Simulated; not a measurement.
Reactions of `CBN(C)C`.

Computed with an electronic-structure code on PBE0-D4/def2-TZVP structures; ΔE is electronic, products minus reactants. CCSD(T)/CBS is the MP2 limit (def2-TZVPP, def2-QZVPP) plus CCSD(T) − MP2 in def2-TZVPP, frozen cores. This one scheme is used for every species. Functionals use def2-TZVPP. Triplets are unrestricted, without spin–orbit coupling. For Ge outer-core shells are correlated without core-valence functions, which leaves a few kJ/mol of doubt a bond. Scalar relativity is left out up to krypton. One conformer a species, not always the lowest.

| reaction | CCSD(T)/CBS(def2) (kJ/mol) |
| --- | --- |
| `CBN(C)C` + SiH₄ → `CN(C)B[SiH3]` + CH₄ | ? |
| `CBN(C)C` + `CO[SiH](S)Cl` → `CO[SiH](Cl)SC` + `CBNC` | -16 |
| `CBN(C)C` + `CCO` → `CBOCC` + `CNC` | -1 |
| `CBN(C)C` → `CC(C)BN` | -45 |
| `CBN(C)C` + H₂ → `BN(C)C` + CH₄ | -30 |
| `CBN(C)C` → `CBNC` + `[CH2]` (triplet) | ? |
| `CBN(C)C` + `[SH][GeH3]` → `CB[S][GeH3]` + `CNC` | 55 |
| `CBN(C)C` + NH₃ → `CN(C)BN` + CH₄ | -89 |
| `CBN(C)C` + H–F → `CN(C)BF` + CH₄ | ? |
| `CBN(C)C` → `CB(C)CN` | 71 |

(1) Fill in the missing values. (Best estimate.)

Largest T1 diagnostic: 0.013, for `CN(C)B[SiH3]`.

Results:

(1) The program gave: `CBN(C)C` + SiH₄ → `CN(C)B[SiH3]` + CH₄: +7.4 kJ/mol; `CBN(C)C` → `CBNC` + `[CH2]` (triplet): +409.3 kJ/mol; `CBN(C)C` + H–F → `CN(C)BF` + CH₄: -137.6 kJ/mol.

Wall-clock times of runs on species here: PBE0-D4/def2-TZVP vibrational analysis (18 runs), 0.15 s to 5 min each. They ran on 2 to 4 threads of various AMD EPYC, Arm Neoverse and Intel Xeon processors (where recorded), plus one NVIDIA H100 GPU for 2 of the runs. Some shared hosts and GPUs; development build.
